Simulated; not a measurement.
vanadium atom (V), quartet.

Here is a job for the program.
Input:
```yaml
crystal:
  periodic: [false, false, false]
  atoms:
    - {symbol: V, position_ang: [0.00000000, 0.00000000, 0.00000000]}
basis:
  gaussian:
    orbitals: cc-pVDZ
hamiltonian:
  xc: {name: BHLYP}
magnetization: {spin_polarized: true, initial_magnetization: 3}
```

### Question
Estimate the number of basis functions that BHLYP/cc-pVDZ returns for this input.

### Answer
43

### Question
Give the <S^2> at the level BHLYP/cc-pVDZ.

### Answer
3.754

### Question
Estimate the total energy that BHLYP/cc-pVDZ returns for this input.

### Answer
-25684.8129 eV
